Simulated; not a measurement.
Reaction (redistribution): `CCO[SiH2]OC` + `OC1BC1` → `CCO[SiH3]` + `COC1(O)BC1`

Isolated molecules relaxed with PBE0-D4/def2-TZVP; ΔE leaves out vibrations. CCSD(T)/CBS adds triple-zeta CCSD(T) − MP2 to the extrapolated MP2 energy (def2 sets, frozen cores). DFT in def2-TZVPP. One conformer a species, not always the lowest.

```tsv
level	ΔE (kJ/mol)
r2SCAN-D4	143.8
ωB97M-V	148.3
HF/def2-QZVPP	160.2
HF/CBS(def2)	160.4
```

**Question.** What does CCSD(T)/CBS give? (Estimate.)

**Answer.** Computed: +151.2 kJ/mol. The listed levels differ from it by -7.4, -2.9, 9.0, 9.2 kJ/mol.

Largest T1 diagnostic among the species: 0.013.

In def2-TZVPP, CCSD(T) changes the Hartree–Fock value by −11.3 kJ/mol (the triples alone add −3.2 kJ/mol) and MP2 changes it by −4.7 kJ/mol. From PBE to PBE0 (25 % exact exchange), in def2-TZVPP and without D4, ΔE moves by +7.4 kJ/mol.

CCSD(T)/CBS has its own doubt, a few kJ/mol and more with outer-core shells, so smaller differences from it don't rank the levels.

Wall times of runs on species here: PBE0-D4/def2-TZVP vibrational analysis (3 runs), 77 s to 2 min each. They ran on 2 to 4 threads of Arm Neoverse V1 (where recorded), plus one NVIDIA H100 GPU for one of the runs. Some shared hosts and GPUs; development build.
